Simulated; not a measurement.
C₁₀H₁₀Cl₂MoN⁺, that is MoCpCl2(py) with one electron fewer. The state is a triplet with charge 1. Geometry r2SCAN-D4/def2-SVP, that of the neutral quartet; atoms count from 1.

```
atom    x (Å)    y (Å)    z (Å)
 Mo1  -1.2848   0.5717   0.0667
  C2  -0.8001  -0.6950   1.9664
  C3  -2.1471  -0.9737   1.5981
  C4  -2.8955   0.2412   1.7281
  C5  -2.0066   1.2568   2.1831
  C6  -0.7079   0.6849   2.3392
  H7   0.0235  -1.4116   1.9637
  H8  -2.5376  -1.9311   1.2522
  H9  -3.9527   0.3694   1.4936
 H10  -2.2634   2.3044   2.3430
 H11   0.1871   1.2066   2.6808
Cl12  -1.0320   2.8127  -0.7007
Cl13  -2.4928  -0.2920  -1.7974
 N14   0.5846   0.0538  -0.9408
 C15   0.7140  -1.1145  -1.6070
 C16   1.9303  -1.5300  -2.1415
 C17   3.0547  -0.7138  -1.9917
 C18   2.9128   0.5031  -1.3197
 C19   1.6647   0.8557  -0.8140
 H20  -0.2046  -1.6977  -1.7223
 H21   1.9845  -2.4819  -2.6754
 H22   4.0230  -1.0160  -2.4008
 H23   3.7568   1.1855  -1.1922
 H24   1.4894   1.8115  -0.3113
```

In the def2 sets Mo takes a core potential; there is no spin–orbit coupling. Single mean-field runs in def2-TZVP are fitted with def2-universal-jkfit.

Question: Estimate the Mulliken populations from the PBE0/def2-TZVP orbitals of the program.

Answer: 
```json
{"atom": "Mo1", "charge (e)": "0.58", "spin (α − β)": "2.03", "d electrons": "4.19"}
{"atom": "C2", "charge (e)": "-0.12", "spin (α − β)": "-0.04", "d electrons": "–"}
{"atom": "C3", "charge (e)": "-0.09", "spin (α − β)": "-0.03", "d electrons": "–"}
{"atom": "C4", "charge (e)": "-0.11", "spin (α − β)": "0.01", "d electrons": "–"}
{"atom": "C5", "charge (e)": "-0.09", "spin (α − β)": "-0.03", "d electrons": "–"}
{"atom": "C6", "charge (e)": "-0.11", "spin (α − β)": "0.02", "d electrons": "–"}
{"atom": "H7", "charge (e)": "0.19", "spin (α − β)": "0.00", "d electrons": "–"}
{"atom": "H8", "charge (e)": "0.20", "spin (α − β)": "0.00", "d electrons": "–"}
{"atom": "H9", "charge (e)": "0.20", "spin (α − β)": "0.00", "d electrons": "–"}
{"atom": "H10", "charge (e)": "0.20", "spin (α − β)": "0.00", "d electrons": "–"}
{"atom": "H11", "charge (e)": "0.19", "spin (α − β)": "0.00", "d electrons": "–"}
{"atom": "Cl12", "charge (e)": "-0.24", "spin (α − β)": "0.02", "d electrons": "–"}
{"atom": "Cl13", "charge (e)": "-0.24", "spin (α − β)": "0.02", "d electrons": "–"}
{"atom": "N14", "charge (e)": "-0.17", "spin (α − β)": "-0.06", "d electrons": "–"}
{"atom": "C15", "charge (e)": "0.02", "spin (α − β)": "0.03", "d electrons": "–"}
{"atom": "C16", "charge (e)": "-0.10", "spin (α − β)": "-0.02", "d electrons": "–"}
{"atom": "C17", "charge (e)": "-0.09", "spin (α − β)": "0.03", "d electrons": "–"}
{"atom": "C18", "charge (e)": "-0.11", "spin (α − β)": "-0.02", "d electrons": "–"}
{"atom": "C19", "charge (e)": "0.02", "spin (α − β)": "0.03", "d electrons": "–"}
{"atom": "H20", "charge (e)": "0.18", "spin (α − β)": "0.00", "d electrons": "–"}
{"atom": "H21", "charge (e)": "0.18", "spin (α − β)": "0.00", "d electrons": "–"}
{"atom": "H22", "charge (e)": "0.18", "spin (α − β)": "0.00", "d electrons": "–"}
{"atom": "H23", "charge (e)": "0.18", "spin (α − β)": "0.00", "d electrons": "–"}
{"atom": "H24", "charge (e)": "0.18", "spin (α − β)": "0.00", "d electrons": "–"}
```
Mulliken values depend strongly on the basis.

Question: Where does the spin sit?

Answer: Summed by element: Mo 2.03, C -0.02, H 0.01, Cl 0.04, N -0.06, of 2 unpaired in all. Largest on single atoms: Mo1 2.03, N14 -0.06, C2 -0.04.

Question: And the Mayer bond orders between heavy atoms (over 0.3)?

Answer: Mo1–C2 0.44 (2.33 Å); Mo1–C3 0.39 (2.34 Å); Mo1–C4 0.43 (2.34 Å); Mo1–C5 0.41 (2.34 Å); Mo1–C6 0.43 (2.35 Å); Mo1–Cl12 1.22 (2.38 Å); Mo1–Cl13 1.22 (2.38 Å); Mo1–N14 0.57 (2.19 Å); C2–C3 1.23 (1.42 Å); C2–C6 1.18 (1.43 Å); C3–C4 1.21 (1.43 Å); C4–C5 1.26 (1.42 Å); C5–C6 1.20 (1.43 Å); N14–C15 1.29 (1.35 Å); N14–C19 1.28 (1.35 Å); C15–C16 1.48 (1.39 Å); C16–C17 1.43 (1.40 Å); C17–C18 1.43 (1.40 Å); C18–C19 1.48 (1.39 Å).
